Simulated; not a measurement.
CH7BFNOSi can be A, `CBO[SiH](N)F`, or B, `C[Si](N)(F)BO`.

Gas-phase electronic energies from the program, PBE0-D4/def2-TZVP geometries. CCSD(T)/CBS is the MP2 limit (def2-TZVPP, def2-QZVPP) plus CCSD(T) − MP2 in def2-TZVPP, frozen cores. DFT in def2-TZVPP. B3LYP here is the variant with VWN-RPA as its local correlation; programs differ in this. Each species was taken in one conformer, which may not be the lowest.

A:

Z-matrix (Å, degrees):
```
C
B 1 1.558
H 1 1.091 2 113.8
H 1 1.096 2 110.0 3 122.5
H 1 1.096 2 109.8 3 -122.2
O 2 1.358 1 120.6 3 0.3
H 2 1.207 1 121.1 3 -179.5
Si 6 1.638 2 132.5 1 177.4
N 8 1.688 6 106.4 2 143.0
F 8 1.596 6 105.9 2 -95.2
H 8 1.474 6 113.6 2 20.5
H 9 1.007 8 121.2 6 34.5
H 9 1.006 8 121.7 6 -172.3
```

B:

Z-matrix (Å, degrees):
```
C
Si 1 1.861
H 1 1.092 2 110.9
H 1 1.092 2 111.1 3 -120.6
H 1 1.094 2 110.8 3 119.3
N 2 1.705 1 109.2 3 -176.5
F 2 1.622 1 104.9 3 -55.2
B 2 2.030 1 116.5 3 61.1
H 6 1.007 2 120.3 1 -160.9
H 6 1.007 2 123.2 1 45.1
O 8 1.355 2 117.4 1 141.1
H 8 1.207 2 124.0 1 -39.6
H 11 0.962 8 113.9 2 178.7
```

**Question.** Which isomer does CCSD(T)/CBS put lower? Give the gap. (Best estimate.)

**Answer.** The program gave: A, by 34.3 kcal/mol.

**Question.** Give E(B) − E(A) in kcal/mol with ωB97M-V, PBE0-D4, PBE-D4, CCSD(T)/def2-TZVPP, MP2/def2-TZVPP, HF/def2-TZVPP, B3LYP. (Best estimate.)

**Answer.** The calculation gave: ωB97M-V 34.5, PBE0-D4 31.5, PBE-D4 29.2, CCSD(T)/def2-TZVPP 34.3, MP2/def2-TZVPP 35.6, HF/def2-TZVPP 41.0, B3LYP 34.8. None reverses the order clearly.

Largest T1 diagnostic: 0.013.

In def2-TZVPP, CCSD(T) changes the Hartree–Fock value by −6.7 kcal/mol (the triples alone add −0.9 kcal/mol) and MP2 changes it by −5.4 kcal/mol. The D4 term adds −0.8 kcal/mol with B3LYP and −0.4 kcal/mol with PBE0; it sums over pairs of atoms, weighted by their polarisabilities, and B3LYP, whose exchange is more repulsive, gets the larger term.

Wall times of runs on species here (13 atoms): PBE0-D4/def2-TZVPP single point (2 runs), 1.6 to 2.2 s each; PBE-D4/def2-TZVPP single point (2 runs), 1.8 to 2.7 s each; wB97M-V/def2-TZVPP single point (2 runs), 2.9 to 3.1 s each; MP2/def2-QZVPP single point (2 runs), 3.9 to 4 s each; CCSD(T)/def2-TZVPP single point (2 runs), 4.2 to 4.6 s each; PBE0-D4/def2-TZVP relaxation (2 runs), 15 to 32 s each. They ran on one NVIDIA H100 GPU, with 2 threads of AMD EPYC 7R13. The hosts and some GPUs were shared with other jobs. The program was a development build.
